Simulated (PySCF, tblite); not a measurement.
Isomers of C4H5FO3Si, one GFN2-xTB conformer each. Single-point energies are computed at PBE0/pcSseg-1 (PySCF, gas phase, no added dispersion term), electronic only.

```json
{"SMILES": "C=CC(=O)[Si@H](F)OC=O", "GFN2-xTB relative energy (kJ/mol)": "220.2"}
{"SMILES": "O=C1OCOC=C1[SiH2]F", "GFN2-xTB relative energy (kJ/mol)": "174.9"}
{"SMILES": "O=CC1=C(O[SiH2]O)[C@@H]1F", "GFN2-xTB relative energy (kJ/mol)": "292.8"}
{"SMILES": "O=C1OCC=C1O[SiH2]F", "GFN2-xTB relative energy (kJ/mol)": "0.0"}
```

Conformers: `[CH2:1]=[CH:2][C:3](=[O:4])[Si@H:5]([F:6])[O:7][CH:8]=[O:9]` with C1–C2–C3–O4 12°, C2–C3–Si5–F6 86°, C3–Si5–O7–C8 -171°, Si5–O7–C8–O9 9°; `[O:1]=[C:2]1[O:3][CH2:4][O:5][CH:6]=[C:7]1[SiH2:8][F:9]` with C6–C7–Si8–F9 12°, O1–C2–O3–C4 168°, C2–O3–C4–O5 47°, O3–C4–O5–C6 -46°, C4–O5–C6–C7 17°; `[O:1]=[CH:2][C:3]1=[C:4]([O:5][SiH2:6][OH:7])[C@@H:8]1[F:9]` with O1–C2–C3–C4 -9°, C3–C4–O5–Si6 2°, C4–O5–Si6–O7 11°, O5–Si6–O7–H -24°; `[O:1]=[C:2]1[O:3][CH2:4][CH:5]=[C:6]1[O:7][SiH2:8][F:9]` with C5–C6–O7–Si8 180°, C6–O7–Si8–F9 180°.

Q: What does PBE0/pcSseg-1 give for the same structures?

A: 
```tsv
SMILES	PBE0/pcSseg-1 E (Eh)	PBE0/pcSseg-1 (kJ/mol)	GFN2-xTB (kJ/mol)	point group
O=C1OCC=C1O[SiH2]F	-769.83471	0.0	0.0	Cs
C=CC(=O)[Si@H](F)OC=O	-769.81534	50.8	220.2	C1
O=C1OCOC=C1[SiH2]F	-769.79691	99.2	174.9	C1
O=CC1=C(O[SiH2]O)[C@@H]1F	-769.73209	269.4	292.8	C1
```

Both levels put the same isomer lowest; measured from each level's own lowest isomer, the values differ by up to 169.4 kJ/mol (C=CC(=O)[Si@H](F)OC=O: 220.2 against 50.8). As drawn, the lowest has a C(=O)–O unit and an Si–F bond, which the highest lacks; the highest has a three-membered ring and an O–H bond, which the lowest lacks.

Q: Which frontier levels, dipoles and rotational constants go with these structures?

A: 
| SMILES | HOMO (eV, PBE0/pcSseg-1) | LUMO (eV) | dipole (D) | A, B, C (MHz) |
| --- | --- | --- | --- | --- |
| O=C1OCC=C1O[SiH2]F | -7.75 | -1.52 | 4.27 | 3735, 877.9, 720.5 |
| C=CC(=O)[Si@H](F)OC=O | -7.50 | -2.64 | 3.74 | 2704, 779.7, 688.9 |
| O=C1OCOC=C1[SiH2]F | -8.02 | -1.70 | 3.09 | 2497, 1037, 751.5 |
| O=CC1=C(O[SiH2]O)[C@@H]1F | -8.03 | -2.41 | 1.29 | 1909, 1072, 719.1 |

Q: What happens when harmonic zero-point energies from GFN2-xTB frequencies are added?

A: 
```
                   SMILES  ZPE (kJ/mol)  electronic (kJ/mol)  with ZPE (kJ/mol)
       O=C1OCC=C1O[SiH2]F         228.2                  0.0                0.0
    C=CC(=O)[Si@H](F)OC=O         221.7                 50.8               44.3
       O=C1OCOC=C1[SiH2]F         225.5                 99.2               96.5
O=CC1=C(O[SiH2]O)[C@@H]1F         216.1                269.4              257.3
```

The zero-point energies span 12.1 kJ/mol. The order is unchanged.

Wall time of the runs with 14 atoms in the input: PBE0/pcSseg-1 NMR shielding in PySCF (4 runs), 30 to 53 s each. They ran on one thread of various Arm Neoverse processors. Each time covers all that its run computed. The hosts were shared, so the times are rough.
